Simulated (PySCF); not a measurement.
# A survey of 17O NMR shifts

- structure optimised with GFN2-xTB
- PBE0/pcSseg-1 with gauge-including orbitals
- run in PySCF 2.14
- single conformer, isolated molecule, non-relativistic Hamiltonian, averaged over atoms made equivalent by symmetry, fast rotation or ring inversion

Shieldings were converted by a linear fit to measured shifts: 17O (scatter 10.7 ppm rms, 12.2 ppm with the 3 outliers that the fit left out vs liquid water, solution or neat liquid). Occasional misses reach two or three times the rms, and more in compound classes unlike the fitted ones.

**Question.** Give the 17O shifts of `COC(=O)c1cnn(C)c1`, `CS[SiH2]OC(C)=O`.

**Answer.** 
| compound | environment | δ (ppm) |
| --- | --- | --- |
| [CH3:1][O:2][C:3](=[O:4])[c:5]1[cH:6][n:7][n:8]([CH3:9])[cH:10]1 | O4: ester carbonyl oxygen | 320.6 |
| [CH3:1][O:2][C:3](=[O:4])[c:5]1[cH:6][n:7][n:8]([CH3:9])[cH:10]1 | O2: ester alkoxy oxygen | 120.4 |
| [CH3:1][S:2][SiH2:3][O:4][C:5]([CH3:6])=[O:7] | O7: carbonyl oxygen | 387.3 |
| [CH3:1][S:2][SiH2:3][O:4][C:5]([CH3:6])=[O:7] | O4: oxygen bonded to C, Si | 141.6 |

**Question.** Match the shifts 516.3, 118.6, -24.9 ppm to `C=C1[SiH2]O[SiH2][Si@]1(C)Cl`, `CCn1cpcc1C=O`, `C=C(F)OCF`.

**Answer.** 516.3: CCn1cpcc1C=O (aldehyde oxygen); 118.6: C=C(F)OCF (ether oxygen); -24.9: C=C1[SiH2]O[SiH2][Si@]1(C)Cl (oxygen bonded to 2 Si, in a 5-membered ring).

Run times: 5 timed runs behind this (PBE0/pcSseg-1 NMR shielding; inputs of 10 to 18 atoms) took 8.4 to 93 s of wall time each (median 29 s), on one thread of Arm Neoverse V1 or Intel Xeon (where recorded). Some hosts were shared with other jobs, which can slow a run.
